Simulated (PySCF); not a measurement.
# Electron correlation in Ac⁷¹⁺ (actinium, charge +71)

[Ar], closed-shell 1S. Computed with PySCF 2.14 in an uncontracted even-tempered set (17 s from 23 bohr⁻², ratio 2.5; 13 p from 30 bohr⁻², ratio 2.5; 4 d from 120 bohr⁻², ratio 2.7; 4 f from 180 bohr⁻², ratio 2.7), with scalar relativity by spin-free X2C-1e. Frozen: 1s2; 16 electrons correlated; the 19 highest virtual orbitals of each spin left out.

```csv
level,correlation energy (mhartree)
CCSD,-747.01
(T),-0.50
CCSD(T),-747.51
```

Diagnostics: T1 = 0.00011, D1 = 0.0002, largest double amplitude 0.009.

Cost of the coupled-cluster step: about 7 core-seconds, for 16 correlated electrons.

At this charge the one-electron X2C treatment keeps the bare 1/r₁₂, with no two-electron picture change or Breit term. The effect here is smaller than on the frozen 1s shell; and a scalar Hamiltonian misses the large spin-orbit splitting of the p shells, which matters for ns² → np² pairs.
